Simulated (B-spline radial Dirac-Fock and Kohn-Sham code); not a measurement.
## Magnetic form factor of the 4f shell of Rn³²⁺

System: the Rn³²⁺ ion in the configuration 1s2 2s2 2p6 3s2 3p6 3d10 4s2 4p6 4d10 4f8.

The run's input, task.json:

```json
{"items": [{
  "Z": 86,
  "q": 32,
  "cfg": [[1, 0, 2], [2, 0, 2], [2, 1, 6], [3, 0, 2], [3, 1, 6], [3, 2, 10], [4, 0, 2], [4, 1, 6], [4, 2, 10], [4, 3, 8]],
  "A": 222,
  "rrms": 5.6915,
  "do": ["scatter"],
  "s": [0.0, 0.05, 0.07, 0.08, 0.1, 0.13, 0.16, 0.2, 0.25, 0.31, 0.39, 0.49, 0.61, 0.77, 0.96, 1.2, 1.5, 1.88, 2.35, 2.93, 3.67, 4.59, 5.75],
  "pz": [0, 0.1, 0.15, 0.21, 0.31, 0.46, 0.67, 0.98, 1.4, 2.1, 3.1, 4.5, 6.5, 9.5, 14.0, 20.0, 30.0, 44.0, 64.0, 93.0, 140.0],
  "hv_scatter": [2000, 5000, 10000, 17479.3, 30000, 100000, 500000, 1000000]
}]}
```

Run with: `python xray_run.py task.json out`

These are calculated numbers from an atomic code on a B-spline grid; the model is Dirac-Fock densities. ⟨j_K⟩ is the integral of the 4f radial density with the spherical Bessel function j_K(4πsr), s = sin θ/λ.

Hund's rules give S = 3, L = 3, J = 6 for 4f8, so g = 1.500, and the dipole approximation is F = ⟨j0⟩ + C₂⟨j2⟩ with C₂ = (2 − g)/g = 0.333.

```
s (Å⁻¹)    ⟨j0⟩    ⟨j2⟩    ⟨j4⟩    ⟨j6⟩  F (dipole)
      0  1.0000  0.0000  0.0000  0.0000      1.0000
   0.05  0.9973  0.0011  0.0000  0.0000      0.9976
   0.07  0.9947  0.0021  0.0000  0.0000      0.9954
   0.08  0.9930  0.0028  0.0000  0.0000      0.9940
    0.1  0.9892  0.0043  0.0000  0.0000      0.9906
   0.13  0.9817  0.0073  0.0000  0.0000      0.9842
   0.16  0.9725  0.0110  0.0000  0.0000      0.9761
    0.2  0.9573  0.0169  0.0001  0.0000      0.9629
   0.25  0.9341  0.0260  0.0003  0.0000      0.9427
   0.31  0.9004  0.0390  0.0006  0.0000      0.9134
   0.39  0.8469  0.0591  0.0015  0.0000      0.8666
   0.49  0.7690  0.0874  0.0036  0.0001      0.7981
   0.61  0.6649  0.1228  0.0079  0.0003      0.7059
   0.77  0.5200  0.1668  0.0172  0.0011      0.5756
   0.96  0.3571  0.2058  0.0335  0.0034      0.4258
    1.2  0.1892  0.2273  0.0590  0.0093      0.2650
    1.5  0.0528  0.2138  0.0896  0.0217      0.1241
```

Radial moments of the shell: ⟨r²⟩ = 0.1480, ⟨r⁴⟩ = 0.03598, ⟨r⁶⟩ = 0.01309 in powers of bohr.
